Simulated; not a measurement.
Reaction (formal exchange of groups at the Al–O bond): `C[SiH2][AlH][O][SiH3]` + `BC` → `C[BH][AlH][SiH2]C` + `O[SiH3]`

Calculated with an electronic-structure code (gas phase, PBE0-D4/def2-TZVP geometries, no zero-point term in ΔE). CBS: MP2 limit from def2 TZ/QZ plus the TZ coupled-cluster correction, frozen cores. This one scheme is used for every species. DFT in def2-TZVPP. B3LYP here is the variant with VWN-RPA as its local correlation; programs differ in this. Each species was taken in one conformer, which may not be the lowest.

`C[SiH2][AlH][O][SiH3]`:

Z-matrix (Å, degrees):
```
C
Si 1 1.882
H 1 1.092 2 110.8
H 1 1.092 2 110.8 3 119.5
H 1 1.092 2 110.9 3 -120.3
Al 2 2.453 1 113.1 3 -59.1
H 2 1.495 1 109.6 3 178.3
H 2 1.495 1 109.5 3 62.9
O 6 1.692 2 117.3 1 3.8
H 6 1.586 2 126.6 1 -176.3
Si 9 1.623 6 162.0 2 1.4
H 11 1.490 9 110.8 6 8.4
H 11 1.487 9 110.1 6 128.4
H 11 1.487 9 110.0 6 -111.5
```

`BC`:

```xyz
7

B    -0.538    0.508   -0.474
C     0.364   -0.373    0.424
H    -1.448    0.030   -1.092
H    -0.307    1.674   -0.624
H    -0.108   -1.277    0.813
H     1.151   -0.721   -0.269
H     0.886    0.158    1.222
```

`C[BH][AlH][SiH2]C`:

Z-matrix (Å, degrees):
```
C
B 1 1.559
H 1 1.105 2 103.2
H 1 1.091 2 117.4 3 116.8
H 1 1.094 2 113.9 3 -113.0
Al 2 2.125 1 126.9 3 -97.5
H 2 1.208 1 115.2 3 76.8
Si 6 2.469 2 121.4 1 83.5
H 6 1.599 2 121.2 1 -97.5
C 8 1.886 6 114.2 2 -1.2
H 8 1.496 6 109.9 2 121.3
H 8 1.497 6 109.4 2 -123.2
H 10 1.092 8 110.8 6 60.3
H 10 1.092 8 111.1 6 -179.5
H 10 1.093 8 110.8 6 -59.3
```

`O[SiH3]`:

```xyz
6

O    -0.539   -0.771    0.871
Si    0.276    0.104   -0.263
H    -1.352   -0.404    1.220
H    -0.551    0.333   -1.480
H     1.473   -0.696   -0.611
H     0.692    1.434    0.263
```

```
             level  ΔE (kJ/mol)  difference from CCSD(T)/CBS
            PBE-D4        174.7                        -22.3
         r2SCAN-D4        193.7                         -3.3
           PBE0-D4        182.3                        -14.7
          B3LYP-D4        200.9                          3.9
           ωB97X-V        196.2                         -0.8
           ωB97M-V        198.7                          1.7
            B2PLYP        203.1                          6.1
               PBE        172.6                        -24.4
            r2SCAN        193.1                         -3.9
              PBE0        180.4                        -16.6
             B3LYP        197.5                          0.5
     HF/def2-TZVPP        216.4                         19.4
    MP2/def2-TZVPP        206.7                          9.7
SCS-MP2/def2-TZVPP        208.2                         11.2
   CCSD/def2-TZVPP        199.3                          2.3
CCSD(T)/def2-TZVPP        196.8                         -0.2
     HF/def2-QZVPP        218.6                         21.6
    MP2/def2-QZVPP        207.6                         10.6
SCS-MP2/def2-QZVPP        208.9                         11.9
      HF/CBS(def2)        218.9                         21.9
     MP2/CBS(def2)        206.9                          9.9
    CCSD/CBS(def2)        199.4                          2.4
       CCSD(T)/CBS        197.0                            0
```

Largest T1 diagnostic among the species: 0.012.

In def2-TZVPP, CCSD(T) changes the Hartree–Fock value by −19.6 kJ/mol (the triples alone add −2.5 kJ/mol) and MP2 changes it by −9.7 kJ/mol. The D4 term adds +3.3 kJ/mol with B3LYP and +2.0 kJ/mol with PBE0; it sums over pairs of atoms, weighted by their polarisabilities, and B3LYP, whose exchange is more repulsive, gets the larger term. From PBE to PBE0 (25 % exact exchange), in def2-TZVPP and without D4, ΔE moves by +7.8 kJ/mol.

CCSD(T)/CBS has its own doubt, a few kJ/mol and more with outer-core shells, so smaller differences from it don't rank the levels.

Wall times of runs on species here (6 to 15 atoms): PBE-D4/def2-TZVPP single point (4 runs), 1.1 to 4.2 s each on 2 to 4 threads; r2SCAN-D4/def2-TZVPP single point (4 runs), 1.9 to 7 s each on 2 to 4 threads; B3LYP-D4/def2-TZVPP single point (4 runs), 1.2 to 8.5 s each on 2 to 4 threads; wB97M-V/def2-TZVPP single point (4 runs), 3.8 to 20 s each on 2 to 4 threads; PBE0-D4/def2-TZVP vibrational analysis (2 runs), 22 to 38 s each on 2 threads; CCSD(T)/def2-TZVPP single point (4 runs), 5.5 s to 22 min each on 2 to 4 threads. They ran on Arm Neoverse V1 or Intel Xeon Platinum 8488C (where recorded). Some hosts were shared, and the program was a development build.
